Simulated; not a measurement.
Reactions of GaH6PSi (`P[SiH2][GaH2]`).

Computed with an electronic-structure code on PBE0-D4/def2-TZVP structures; ΔE is electronic, products minus reactants. CBS: MP2 limit from def2 TZ/QZ plus the TZ coupled-cluster correction, frozen cores. This one scheme is used for every species. Double bonds are as drawn, so ΔE can hold a change between cis and trans. Functionals use def2-TZVPP. For Ga, Se outer-core shells are correlated without core-valence functions, which leaves a few kJ/mol of doubt a bond. Scalar relativity is left out up to krypton. One conformer a species, not always the lowest.

| reaction | B2PLYP (kJ/mol) | r2SCAN-D4 (kJ/mol) |
| --- | --- | --- |
| `P[SiH2][GaH2]` + `C[O][AlH][NH2]` → `CO[SiH2]P` + `[NH2][AlH][GaH2]` | 43 | 45 |
| `P[SiH2][GaH2]` + `[SeH][SiH2][SeH]` → `P[Se][SiH2][SeH]` + `[SiH3][GaH2]` | 3 | 7 |
| `P[SiH2][GaH2]` + `B/C=C/O` → `B/C=C\O[SiH2][GaH2]` + PH₃ | -32 | -21 |
| `P[SiH2][GaH2]` + `C#C[SiH2][AlH][Cl]` → `P[SiH2][AlH][Cl]` + `C#C[SiH2][GaH2]` | -2 | -4 |
| `P[SiH2][GaH2]` + H–F → `F[SiH2]P` + `[GaH3]` | -115 | -107 |
| `P[SiH2][GaH2]` + H₂ → PH₃ + `[SiH3][GaH2]` | -5 | 7 |
| `P[SiH2][GaH2]` + `O[SiH2]F` → `F[SiH2]OP` + `[SiH3][GaH2]` | 32 | 44 |
| `P[SiH2][GaH2]` + `CN[SiH2][AlH2]` → `[AlH2][SiH2]P` + `CN[SiH2][GaH2]` | -10 | -9 |
| `P[SiH2][GaH2]` + `NCS` → `NCSP` + `[SiH3][GaH2]` | -7 | -9 |
| `P[SiH2][GaH2]` + H₂Se → `P[SiH2][SeH]` + `[GaH3]` | -42 | -41 |

Task: Give the CCSD(T)/CBS values in the same order. (Best estimate.)

Result: The calculation gave: 41, 5, -28, -2, -101, 4, 39, -10, -3, -42 kJ/mol.

Largest T1 diagnostic: 0.014, for `B/C=C\O[SiH2][GaH2]`.

Wall-clock times of runs on species here (2 to 14 atoms): PBE0-D4/def2-TZVPP single point (26 runs), 0.05 to 19 s each on 2 to 4 threads, plus one NVIDIA H100 GPU for one of the runs; PBE0-D4/def2-TZVP vibrational analysis (22 runs), 0.15 s to 7.7 min each on 2 to 4 threads, plus one NVIDIA H100 GPU for 2 of the runs. They ran on various AMD EPYC, Arm Neoverse and Intel Xeon processors (where recorded). Some hosts and some GPUs were shared with other jobs. The program was a development build.
